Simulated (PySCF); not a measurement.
All of these have the formula C6H6F2. Theory: TDDFT CAM-B3LYP/def2-SVPD, vertical, gas phase, core orbitals frozen in the response (PySCF 2.14.0, density-fitted response routines). Geometries: PBE0-D3(BJ)/def2-SVP; one conformer of each isolated species. Triplets are in the Tamm–Dancoff approximation.

**Question.** Rank by computed S1–T1 gap, lowest first.
A. `FC1=CCC=C[C@@H]1F`
B. `FC1=C(F)CCC=C1`
C. `CCC=C1C(F)=C1F`
D. `F/C=C1C=C/1CCF`

**Answer.** C (0.65 eV), D (1.10 eV), B (1.97 eV), A (2.30 eV).

```csv
SMILES,S1−T1 (eV),S1 (eV),T1 (eV),S1 mainly,T1 mainly,f(S1)
CCC=C1C(F)=C1F,0.65,4.75,4.10,H→L (96%),H→L+1 (89%),0.000
F/C=C1C=C/1CCF,1.10,4.47,3.37,H→L (95%),H→L (88%),0.031
FC1=C(F)CCC=C1,1.97,4.78,2.81,H→L (98%),H→L (93%),0.123
FC1=CCC=C[C@@H]1F,2.30,6.58,4.28,H→L (82%),H→L+1 (56%),0.053
```

H and L stand for HOMO and LUMO. For `CCC=C1C(F)=C1F` and `FC1=CCC=C[C@@H]1F` the leading configurations of S1 and T1 differ. Singlets come from full response and triplets from the Tamm–Dancoff approximation.

Cost: 4 timed runs behind this (TDDFT CAM-B3LYP/def2-SVPD; inputs of 14 atoms) took 2.2 to 4.6 min of wall time each, on one thread of Arm Neoverse N1. The hosts were shared, so the times are rough.
